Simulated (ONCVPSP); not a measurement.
# Po (Z = 84): ONCV pseudisation with LDA (Perdew-Wang 92), scalar-relativistic reference atom.

| Property | Result |
| --- | --- |
| Element | polonium (Po) |
| Generator | ONCVPSP 4.0.1 |
| Type | optimised norm-conserving Vanderbilt (ONCV) |
| Functional | LDA (Perdew-Wang 92) |
| Relativity | scalar-relativistic |
| Frozen core | [Xe] 4f14 5d10 |
| Valence charge | 6 |
| Reference configuration | 6s2 6p3.5 (charge +0.5) |
| Partial waves | 6s: rc 1.50 bohr, ncon 4, nbas 8, qcut 4.3 1/bohr, 2 projectors, debl 2.2 Ha; 6p: rc 2.45 bohr, ncon 5, nbas 9, qcut 3.2 1/bohr, 3 projectors, debl 2.6 Ha; d scattering state at 0.08 Ha: rc 1.95 bohr, ncon 3, nbas 7, qcut 4.9 1/bohr, 2 projectors, debl 0.9 Ha |
| Local potential | polynomial inside 1.10 bohr (lpopt 5, dvloc0 0 Ha) |
| Core correction | polynomial model core, fcfact 0.35 |

All-electron outer shells of the reference configuration (LDA (PZ), scalar-relativistic, ld1.x):

```tsv
shell	level (eV)	outermost node (bohr)	outermost maximum (bohr)
5p	-110.40	0.47	0.83
5d	-37.45	0.50	0.99
6s	-21.12	0.96	1.77
6p	-9.40	1.10	2.27
```

Task: Is a potential produced?

Result: No. ONCVPSP 4.0.1 stopped with "optimize: ERROR ps0norm > uunorm, code will stop": the continuity conditions at rc already need more norm inside rc than the all-electron wave has, so norm conservation cannot be met. It happened in the s channel.

Timing: the ONCVPSP run behind this lasted 0.36 s of wall time on one thread (processor not recorded).
